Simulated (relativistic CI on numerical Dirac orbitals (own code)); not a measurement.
Sensitivity of the levels of Fl26+ to α and to the nuclear radius

These numbers are calculated, not measured: Dirac-Coulomb-Breit CI, KLI orbitals optimised for each configuration, derivatives by finite differences, unscaled Slater integrals, QED left out (own radial code, finite nucleus).

CI space (outside the closed core [Xe] 4f14 5d10): 5f8 6s2, 5f10, 5f9 6s. The list is cut by size and lacks configurations that can hold low levels.

With x = (α/α₀)² − 1 an excitation energy changes as ω = ω₀ + qx; K = 2q/ω₀ is the relative enhancement. Terms are leading LS components, so labels can repeat. The field-shift factor is F = δν/δ⟨r²⟩ for the transition from the lowest level.

Lowest level 5f8 6s2 5G_6.

```
        Level  ω₀ (cm⁻¹)  q (cm⁻¹)       K  F (GHz/fm²)
 5f8 6s2 5D_4     6891.5     -3514   -1.02        -3.23
 5f8 6s2 3P_2    25817.9      1256  0.0973          3.9
 5f8 6s2 7F_5    46281.0     53620    2.32         63.1
 5f8 6s2 3P_0    48320.8     21020    0.87         12.1
 5f8 6s2 7F_6    52968.4     42150    1.59         51.5
 5f8 6s2 7F_3    53050.3     52720    1.99         61.9
 5f8 6s2 5D_1    63746.3     57400     1.8         65.3
 5f8 6s2 5D_4    66933.8     43540     1.3         54.5
5f8 6s2 3M_10    73117.0     43850     1.2         58.5
 5f8 6s2 3I_7    73619.8     43270    1.18         57.7
 5f8 6s2 3G_5    81168.8     46870    1.15         59.6
 5f8 6s2 3K_8    81524.3     44800     1.1         59.7
 5f8 6s2 3L_9    85651.6     45760    1.07         61.5
```

At this charge energies of transitions that change n are usually good to better than 1 %, and those within a shell (Δn = 0) to a few per cent. Terms inside the open d or f shell come out 10 to 20 % too wide with unscaled integrals.
